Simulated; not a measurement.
Reactions of C$_{3}$H$_{7}$FSi (`C[SiH]1CC1F`).

Isolated molecules relaxed with PBE0-D4/def2-TZVP; ΔE leaves out vibrations. CCSD(T)/CBS adds triple-zeta CCSD(T) − MP2 to the extrapolated MP2 energy (def2 sets, frozen cores). This one scheme is used for every species, atoms too. Double bonds are as drawn, so ΔE can hold a change between cis and trans. DFT in def2-TZVPP. No spin–orbit coupling; open shells (•) take unrestricted orbitals. Spin–orbit coupling would lower the free atoms: a little for C, F, Si. Elements past krypton have def2 core potentials. For Sn outer-core shells are correlated without core-valence functions, so the limit isn't a true one: a few kJ/mol of doubt a bond, and 10 to 20 or more in all where bonds break to atoms. Each species was taken in one conformer, which may not be the lowest.

```tsv
reaction	ωB97X-V (kJ/mol)	CCSD/CBS(def2) (kJ/mol)	ωB97M-V (kJ/mol)
`C[Si@H]1C[C@H]1F` → `C/C([SiH3])=C\F`	-27	-35	-27
`C[Si@H]1C[C@H]1F` + `[OH][Al]([F])[Cl]` → `F[C@H]1C[Si@@H]1Cl` + `[CH3][Al]([OH])[F]`	59	62	57
`C[Si@H]1C[C@H]1F` → `CC(C)[Si]F`	-149	-172	-164
`C[Si@H]1C[C@H]1F` → `C=C(C)[SiH2]F`	-217	-241	-221
`C[Si@H]1C[C@H]1F` + HCl → `C[Si@H]1C[C@H]1Cl` + H–F	-27	-39	-30
`C[Si@H]1C[C@H]1F` → `FC1C[SiH2]1` + `[CH2]` (triplet)	491	470	485
`C[Si@H]1C[C@H]1F` → `C/C=C(\F)[SiH3]`	-20	-28	-20
`C[Si@H]1C[C@H]1F` → 3 C• + F• + 7 H• + Si•	4511	4425	4509
`C[Si@H]1C[C@H]1F` → `C[C@@H]1C[Si@@H]1F`	-171	-184	-172
`C[Si@H]1C[C@H]1F` + `[CH2]1[NH][SnH2]1` → `C[N]1[CH2][SnH2]1` + `FC1C[SiH2]1`	60	62	63
```

Give the CCSD(T)/CBS values in the same order. (Best estimate.)

The calculation gave: -34, 61, -169, -238, -42, 481, -27, 4487, -182, 63 kJ/mol.

Largest T1 diagnostic: 0.016, for `[CH2]1[NH][SnH2]1`.

Wall-clock times of runs on species here (2 to 12 atoms): PBE0-D4/def2-TZVPP single point (16 runs), 0.15 to 4.5 s each on 2 to 4 threads; CCSD(T)/def2-TZVPP single point (16 runs), 0.25 s to 3.5 min each on 2 to 4 threads, plus one NVIDIA H100 GPU for one of the runs. They ran on various AMD EPYC and Arm Neoverse processors (where recorded). Some hosts and some GPUs were shared with other jobs. The program was a development build.
